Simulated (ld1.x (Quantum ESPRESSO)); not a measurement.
Cutoff test, Hg, ultrasoft

* Element: mercury (Hg)
* Generator: ld1.x (Quantum ESPRESSO) 7.5
* Type: ultrasoft
* Functional: LDA (PZ)
* Relativity: scalar-relativistic
* Frozen core: [Xe] 4f14
* Valence charge: 12
* Reference configuration: 5d10 6s2 6p0
* Partial waves: 6s (bound): rcut 2.20, rcutus 2.40 bohr; 6s channel at 1.3 Ry: rcut 2.20, rcutus 2.40 bohr; 6p (bound, empty): rcut 2.80, rcutus 3.35 bohr; 6p channel at 1.05 Ry: rcut 2.80, rcutus 3.35 bohr; 5d (bound): rcut 1.60, rcutus 2.05 bohr; 5d channel at -0.52 Ry: rcut 1.60, rcutus 2.05 bohr
* Local potential: all-electron potential smoothed inside 2.75 bohr (lloc = -1)
* Core correction: none
* Augmentation charge: PSQ, radius 1.75 bohr

The pseudo-atom Hamiltonian at the reference potential is diagonalised in spherical Bessel functions j_l(qr) that vanish at 20 bohr, with q² up to the cutoff. All-electron valence levels (Ry): 6s -0.5244, 6p -0.0874, 5d -0.7400.

Question: How do the lowest levels (Ry) of each channel move with the cutoff, and are there ghosts?

Answer:

| cutoff (Ry) | s #1 | s #2 | p #1 | d #1 | f #1 | Σ f·Δε (mRy) |
| --- | --- | --- | --- | --- | --- | --- |
| 8 | -0.5242 | 0.0109 | -0.0873 | -0.1490 | 0.1168 | 5910.5 |
| 12 | -0.5243 | 0.0109 | -0.0873 | -0.5212 | 0.1168 | 2188.0 |
| 21 | -0.5244 | 0.0109 | -0.0874 | -0.7344 | 0.1168 | 56.0 |
| 30 | -0.5244 | 0.0109 | -0.0874 | -0.7394 | 0.1168 | 6.6 |
| 45 | -0.5244 | 0.0109 | -0.0874 | -0.7399 | 0.1168 | 0.7 |
| 55 | -0.5244 | 0.0109 | -0.0874 | -0.7400 | 0.1168 | 0.5 |
| 400 | -0.5244 | 0.0109 | -0.0874 | -0.7400 | 0.1168 | 0.0 |

Result: no extra level below or beside the all-electron valence levels (s, p, d, f tested); 10 mRy is reached at 30 Ry and 1 mRy at 45 Ry.

Test run stopped at test 2 of 9 (negative rho).

Run time: the calculation behind this took 1.6 s of wall time on one thread (processor not recorded).
